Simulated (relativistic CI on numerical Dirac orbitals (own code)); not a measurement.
# Electric-dipole lines of Ds⁵⁴⁺

These numbers are calculated, not measured: Dirac-Coulomb-Breit CI, orbitals from a KLI potential per configuration, a model potential for QED, unscaled Slater integrals (own radial code, finite nucleus).

Configuration list (outside the closed core [Ar] 3d10): 4s²4p⁶4d¹⁰4f¹⁰, 4s²4p⁶4d⁹4f¹¹, 4s²4p⁶4d⁸4f¹², 4s²4p⁶4d¹⁰4f⁹5s, 4s²4p⁵4d¹⁰4f¹¹, 4s²4p⁶4d¹⁰4f⁸5s², 4s²4p⁶4d¹⁰4f⁹5p, 4s²4p⁶4d¹⁰4f⁸5s5p, 4s²4p⁶4d⁹4f¹⁰5s, 4s²4p⁴4d¹⁰4f¹², 4s4p⁶4d¹⁰4f¹¹, 4s²4p⁵4d⁹4f¹², 4p⁶4d¹⁰4f¹², 4s4p⁶4d⁹4f¹², 4p⁶4d¹⁰4f¹¹5s, 4p⁶4d¹⁰4f¹¹5p, 4p⁶4d¹⁰4f¹⁰5s². Levels of other configurations are missing.

```tsv
λ vac (Å)	Lower	Upper	A (s⁻¹)	E lower (10³ cm⁻¹)	E upper (10³ cm⁻¹)
23.782	4s²4p⁶4d¹⁰4f¹⁰ ⁵I8 [1]	4s²4p⁶4d⁹4f¹¹ ⁵H°7 [155]	8.06e+12	0.0	4204.8
23.977	4s²4p⁶4d¹⁰4f¹⁰ ⁵I7 [8]	4s²4p⁶4d⁹4f¹¹ ⁵H°6 [282]	3.60e+12	272.3	4443.0
23.982	4s²4p⁶4d¹⁰4f¹⁰ ³G5 [2]	4s²4p⁶4d⁹4f¹¹ ³F°4 [170]	2.67e+12	64.5	4234.3
23.985	4s²4p⁶4d¹⁰4f¹⁰ ³H6 [4]	4s²4p⁶4d⁹4f¹¹ ³G°5 [196]	6.78e+12	112.2	4281.4
24.003	4s²4p⁶4d¹⁰4f¹⁰ ⁵I8 [10]	4s²4p⁶4d⁹4f¹¹ ³I°7 [295]	5.00e+12	306.0	4472.2
24.030	4s²4p⁶4d¹⁰4f¹⁰ ⁵G6 [13]	4s²4p⁶4d⁹4f¹¹ ⁵F°5 [313]	6.46e+12	342.3	4503.8
24.207	4s²4p⁶4d¹⁰4f¹⁰ ³L9 [14]	4s²4p⁶4d⁹4f¹¹ ³K°8 [301]	4.31e+12	348.2	4479.2
24.233	4s²4p⁶4d¹⁰4f¹⁰ ³F4 [5]	4s²4p⁶4d⁹4f¹¹ ³D°3 [184]	3.73e+12	127.6	4254.1
24.365	4s²4p⁶4d¹⁰4f¹⁰ ³G5 [2]	4s²4p⁶4d⁹4f¹¹ ³F°4 [145]	3.68e+12	64.5	4168.6
24.394	4s²4p⁶4d¹⁰4f¹⁰ ³F4 [6]	4s²4p⁶4d⁹4f¹¹ ³F°4 [170]	2.62e+12	134.9	4234.3
24.411	4s²4p⁶4d¹⁰4f¹⁰ ³G5 [2]	4s²4p⁶4d⁹4f¹¹ ³G°5 [144]	1.53e+12	64.5	4161.0
24.441	4s²4p⁶4d¹⁰4f¹⁰ ³M10 [20]	4s²4p⁶4d⁹4f¹¹ ³L°9 [294]	3.56e+12	380.7	4472.1
24.495	4s²4p⁶4d¹⁰4f¹⁰ ³G5 [2]	4s²4p⁶4d⁹4f¹¹ ³G°5 [142]	1.73e+12	64.5	4146.9
24.562	4s²4p⁶4d¹⁰4f¹⁰ ³D2 [3]	4s²4p⁶4d⁹4f¹¹ ³P°1 [141]	4.91e+12	73.4	4144.7
24.639	4s²4p⁶4d¹⁰4f¹⁰ ³H6 [4]	4s²4p⁶4d⁹4f¹¹ ³H°6 [146]	4.00e+12	112.2	4170.8
24.822	4s²4p⁶4d¹⁰4f¹⁰ ⁵I8 [1]	4s²4p⁶4d⁹4f¹¹ ⁵I°8 [129]	4.30e+12	0.0	4028.7
25.074	4s²4p⁶4d¹⁰4f¹⁰ ³M10 [20]	4s²4p⁶4d⁹4f¹¹ ³M°10 [241]	2.57e+12	380.7	4368.9
25.086	4s²4p⁶4d¹⁰4f¹⁰ ³F4 [5]	4s²4p⁶4d⁹4f¹¹ ³F°4 [138]	1.85e+12	127.6	4113.8
25.178	4s²4p⁶4d¹⁰4f¹⁰ ³D2 [3]	4s²4p⁶4d⁹4f¹¹ ³F°3 [131]	2.58e+12	73.4	4045.1
25.748	4s²4p⁶4d¹⁰4f¹⁰ ³G5 [2]	4s²4p⁶4d⁹4f¹¹ ³H°6 [117]	9.74e+11	64.5	3948.2
```

Terms are leading LS components. Brackets give the number of a level in order of energy, since labels repeat. The list gives strong lines, with weight on those to low levels, without lines whose two gauges differ by over a factor of 2.5, among the lowest 400 of 9932 levels, so that lines to higher ones, which can be the strongest, are missing. Levels whose partners in the same complex of configurations lie outside the list can be far off, and so can their lines. Rates are taken at the computed energies, electric ones in the length gauge.

At this charge energies of transitions that change n are usually good to better than 1 %, and those within a shell (Δn = 0) to a few per cent.

LS names give the leading component of a level, which can be under half, so a name can repeat, a term be missing and a line seem to break the LS rules.

The run behind this took 20 s of wall time on one thread (processor not recorded).
